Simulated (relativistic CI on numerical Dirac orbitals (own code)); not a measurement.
# Slater and spin-orbit integrals, Ts XXV

Method of calculation: Dirac-Coulomb-Breit CI, separate exchange-only KLI orbitals for each configuration, QED by a radiative potential, unscaled Slater integrals (own radial code, finite nucleus).

Slater integrals F^k, G^k are unscaled and averaged over j, outside the closed core [Xe] 4f14 5d10 6p6; ζ comes from projecting the Hamiltonian with its Breit term on Σ l·s of the shell.

- 5f⁷6s²: F^2(5f,5f) = 178120, F^4(5f,5f) = 120990, F^6(5f,5f) = 91022, ζ(5f) = 24405 cm⁻¹; <r>(5f) = 0.5727, <r^2>(5f) = 0.3737 (bohr units).
- 5f⁹: F^2(5f,5f) = 176940, F^4(5f,5f) = 120140, F^6(5f,5f) = 90345, ζ(5f) = 23938 cm⁻¹; <r>(5f) = 0.5767, <r^2>(5f) = 0.379 (bohr units).
- 5f⁸6s: F^2(5f,5f) = 177530, F^4(5f,5f) = 120560, F^6(5f,5f) = 90683, ζ(5f) = 24171, G^3(5f,6s) = 67935 cm⁻¹; <r>(5f) = 0.5747, <r^2>(5f) = 0.3764, <r>(6s) = 0.7569, <r^2>(6s) = 0.6355 (bohr units).

Averages of the first 6 configurations, taken without configuration mixing, which lowers the lowest level and can move excited configurations by several eV; other configurations of the list can lie among them:

```csv
Configuration,Parity,States,Average energy above the lowest level (eV)
5f⁷6s²,odd,3432,38.1
5f⁹,odd,2002,114.6
5f⁸6s,even,6006,74.9
5f⁸7s,even,6006,386.5
5f⁵6s²7s²,odd,2002,606.0
5f⁷7s²,odd,3432,669.0
```

Run time: the run behind this took 2.1 s on one thread (processor not recorded).
